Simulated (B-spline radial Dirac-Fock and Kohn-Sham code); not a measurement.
**How the binding energies of Np⁹²⁺ add up**

System: Np⁹²⁺ in the configuration 1s1; nuclear rms radius 5.7436 fm (A = 237).

Input file task.json (cfg lists n, l and occupation; rrms is the nuclear radius in fm):

```json
{"items": [{
  "Z": 93,
  "q": 92,
  "cfg": [[1, 0, 1]],
  "A": 237,
  "rrms": 5.7436,
  "do": ["binding"]
}]}
```

Run with: `python xray_run.py task.json out`

Level of theory: Dirac-Fock (average of configuration) total-energy differences with a finite nucleus, the Breit interaction including its frequency dependence, and self-energy and vacuum-polarisation corrections; a radial finite-basis atomic code. No correlation. Energies are counted from the vacuum level.

All terms are in eV, carry their sign (relaxation lowers the binding energy) and add up to the binding energy; ⟨r⟩ is the mean radius of the orbital in the initial state.

```csv
subshell,−ε (Koopmans),relaxation,Gaunt,retardation,self-energy,vacuum polarisation,binding energy,⟨r⟩ (bohr)
K,135478.1,0.00,0.00,0.00,-371.05,94.22,135201.3,0.013
```

For the deepest level, K (1s), the Breit terms make up 0.000 % of the binding energy, QED -0.205 % and orbital relaxation 0.000 %.

Going to the tabulated ground configuration of the next ion removes an electron from K (1s), computed at 135201.3 eV. NIST lists 135202 ± 4 eV as the ionisation energy of this species (theoretical), +0.75 eV from the computed value, within the stated uncertainty.
